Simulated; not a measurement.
CH₂CuF₂ (charge +1), closed shell: a trajectory.

Input (in.yaml):

```yaml
crystal:
  periodic: [false, false, false]
  atoms:
    - {symbol: Cu, position_ang: [0.916359, 1.459370, -1.435263]}
    - {symbol: F, position_ang: [0.964934, -0.470544, -0.323656]}
    - {symbol: C, position_ang: [-0.228520, -0.363830, 0.357626]}
    - {symbol: F, position_ang: [-0.723645, 0.855493, -0.051443]}
    - {symbol: H, position_ang: [-0.901160, -1.152484, 0.025953]}
    - {symbol: H, position_ang: [-0.027967, -0.328105, 1.426685]}
basis:
  gaussian: {orbitals: def2-SVPD}
total_charge: 1
hamiltonian: {xc: {name: BHLYP}, dispersion: d4}
md: {n_steps: 30, timestep: 1.0, temperature: 500, ensemble: nvt_langevin, seed: 968, friction: 0.002, initial_velocities: maxwell_boltzmann}
```

Launched with

```bash
dft run in.yaml --threads 4 --pin off --events-out ev --progress --plain --max-ram 9574MiB
```

The run's output:

```
Functional definition: BHLYP
  name "BHLYP"
  cite "Becke, J. Chem. Phys. 98, 1372 (1993) doi:10.1063/1.464304"
  cite "Becke, Phys. Rev. A 38, 3098 (1988) doi:10.1103/PhysRevA.38.3098"
  cite "Lee, Yang & Parr, Phys. Rev. B 37, 785 (1988) doi:10.1103/PhysRevB.37.785"
  parameter a = 0.5
  exchange = (1 - a)*b88_x + a*exact_x
  correlation = lyp_c
1245 factors; integrals over basis functions are off by at most 2.2e-4 eV
mean field evaluation 1: about -51110.4400 eV, gradient 8.9e1 eV
mean field evaluation 2: about -51056.4681 eV, gradient 2.3e2 eV
mean field evaluation 4: about -51121.5746 eV, gradient 8.6e0 eV
mean field evaluation 8: about -51121.7568 eV, gradient 1.7e-1 eV
mean field evaluation 16: about -51121.7574 eV, gradient 5.1e-5 eV
mean field -51121.75739492 eV, -1878.6899326916 hartree, gradient 5.1e-5 eV, S^2 0.000000; 0 other end points of the search recorded, 0 dependent functions left out
the calculation of the forces begins
reference -51121.75757073 eV, -1878.6899391525 hartree; 27, 27 occupied and 89, 89 virtual orbitals, 1245 factors
md step     0: t =     0.00 fs  T =   416.7 K  F+E_penalty+E_count = -51121.85205263 eV  E_kin = 0.323150 eV  (29 SCF iters)
md step     1: t =     1.00 fs  T =   391.4 K  F+E_penalty+E_count = -51121.82893857 eV  E_kin = 0.303532 eV  (36 SCF iters, 3 dispersion substeps)
md step     2: t =     2.00 fs  T =   345.8 K  F+E_penalty+E_count = -51121.78214054 eV  E_kin = 0.268201 eV  (37 SCF iters, 3 dispersion substeps)
md step     3: t =     3.00 fs  T =   331.7 K  F+E_penalty+E_count = -51121.76817241 eV  E_kin = 0.257260 eV  (36 SCF iters, 3 dispersion substeps)
md step     4: t =     4.00 fs  T =   348.2 K  F+E_penalty+E_count = -51121.78369434 eV  E_kin = 0.270013 eV  (36 SCF iters, 3 dispersion substeps)
md step     5: t =     5.00 fs  T =   341.8 K  F+E_penalty+E_count = -51121.78127633 eV  E_kin = 0.265092 eV  (36 SCF iters, 3 dispersion substeps)
md step     6: t =     6.00 fs  T =   299.7 K  F+E_penalty+E_count = -51121.75280696 eV  E_kin = 0.232407 eV  (36 SCF iters, 3 dispersion substeps)
md step     7: t =     7.00 fs  T =   278.7 K  F+E_penalty+E_count = -51121.73527304 eV  E_kin = 0.216130 eV  (37 SCF iters, 3 dispersion substeps)
md step     8: t =     8.00 fs  T =   302.2 K  F+E_penalty+E_count = -51121.75438237 eV  E_kin = 0.234387 eV  (37 SCF iters, 3 dispersion substeps)
md step     9: t =     9.00 fs  T =   356.5 K  F+E_penalty+E_count = -51121.79588166 eV  E_kin = 0.276467 eV  (36 SCF iters, 3 dispersion substeps)
md step    10: t =    10.00 fs  T =   363.8 K  F+E_penalty+E_count = -51121.82059657 eV  E_kin = 0.282135 eV  (36 SCF iters, 3 dispersion substeps)
md step    11: t =    11.00 fs  T =   362.6 K  F+E_penalty+E_count = -51121.81324463 eV  E_kin = 0.281185 eV  (37 SCF iters, 3 dispersion substeps)
md step    12: t =    12.00 fs  T =   338.7 K  F+E_penalty+E_count = -51121.79989008 eV  E_kin = 0.262714 eV  (37 SCF iters, 3 dispersion substeps)
md step    13: t =    13.00 fs  T =   361.7 K  F+E_penalty+E_count = -51121.80953881 eV  E_kin = 0.280517 eV  (36 SCF iters, 3 dispersion substeps)
md step    14: t =    14.00 fs  T =   390.8 K  F+E_penalty+E_count = -51121.82315771 eV  E_kin = 0.303076 eV  (36 SCF iters, 3 dispersion substeps)
md step    15: t =    15.00 fs  T =   367.9 K  F+E_penalty+E_count = -51121.80834792 eV  E_kin = 0.285312 eV  (36 SCF iters, 3 dispersion substeps)
md step    16: t =    16.00 fs  T =   318.8 K  F+E_penalty+E_count = -51121.77303352 eV  E_kin = 0.247232 eV  (32 SCF iters, 3 dispersion substeps)
md step    17: t =    17.00 fs  T =   285.4 K  F+E_penalty+E_count = -51121.75727343 eV  E_kin = 0.221347 eV  (39 SCF iters, 3 dispersion substeps)
md step    18: t =    18.00 fs  T =   307.6 K  F+E_penalty+E_count = -51121.77469652 eV  E_kin = 0.238558 eV  (38 SCF iters, 3 dispersion substeps)
md step    19: t =    19.00 fs  T =   334.1 K  F+E_penalty+E_count = -51121.79930458 eV  E_kin = 0.259080 eV  (37 SCF iters, 3 dispersion substeps)
md step    20: t =    20.00 fs  T =   347.9 K  F+E_penalty+E_count = -51121.80064396 eV  E_kin = 0.269796 eV  (38 SCF iters, 3 dispersion substeps)
md step    21: t =    21.00 fs  T =   314.5 K  F+E_penalty+E_count = -51121.77692837 eV  E_kin = 0.243928 eV  (38 SCF iters, 3 dispersion substeps)
md step    22: t =    22.00 fs  T =   310.3 K  F+E_penalty+E_count = -51121.76125958 eV  E_kin = 0.240619 eV  (38 SCF iters, 3 dispersion substeps)
md step    23: t =    23.00 fs  T =   322.9 K  F+E_penalty+E_count = -51121.77828521 eV  E_kin = 0.250425 eV  (37 SCF iters, 3 dispersion substeps)
md step    24: t =    24.00 fs  T =   375.1 K  F+E_penalty+E_count = -51121.79690626 eV  E_kin = 0.290893 eV  (36 SCF iters, 3 dispersion substeps)
md step    25: t =    25.00 fs  T =   343.9 K  F+E_penalty+E_count = -51121.77725933 eV  E_kin = 0.266685 eV  (37 SCF iters, 3 dispersion substeps)
md step    26: t =    26.00 fs  T =   323.5 K  F+E_penalty+E_count = -51121.73791874 eV  E_kin = 0.250891 eV  (37 SCF iters, 3 dispersion substeps)
md step    27: t =    27.00 fs  T =   319.6 K  F+E_penalty+E_count = -51121.72196053 eV  E_kin = 0.247866 eV  (37 SCF iters, 3 dispersion substeps)
md step    28: t =    28.00 fs  T =   358.1 K  F+E_penalty+E_count = -51121.74288566 eV  E_kin = 0.277734 eV  (37 SCF iters, 3 dispersion substeps)
md step    29: t =    29.00 fs  T =   396.8 K  F+E_penalty+E_count = -51121.77596073 eV  E_kin = 0.307760 eV  (36 SCF iters, 3 dispersion substeps)
md step    30: t =    30.00 fs  T =   420.9 K  F+E_penalty+E_count = -51121.79095007 eV  E_kin = 0.326399 eV  (31 SCF iters, 3 dispersion substeps)
Total energy: -51121.79112733 eV, -1878.6911723347 hartree
Atom 0 at     0.920525     1.544770    -1.363348 Å, force    -0.135821    -0.049751     0.066159 eV/Å
Atom 1 at     1.076959    -0.361736    -0.322612 Å, force    -0.137102    -0.171179     0.076496 eV/Å
Atom 2 at    -0.134469    -0.509261     0.287298 Å, force    -0.980927     0.861022     1.177667 eV/Å
Atom 3 at    -0.848490     0.601759    -0.116470 Å, force     0.494770    -0.281860    -0.263394 eV/Å
Atom 4 at    -0.670973    -1.395531    -0.032276 Å, force     0.314231    -0.153907    -0.368897 eV/Å
Atom 5 at    -0.060195    -0.426552     1.388183 Å, force     0.444848    -0.204324    -0.688032 eV/Å
Dipole moment:     0.141305     0.137713    -0.113929 e Å

[the SCF lines of later steps are left out]
```

Hardware: 4 CPU threads of an Intel Xeon Platinum 8259CL, shared host. Wall time about 92 s.
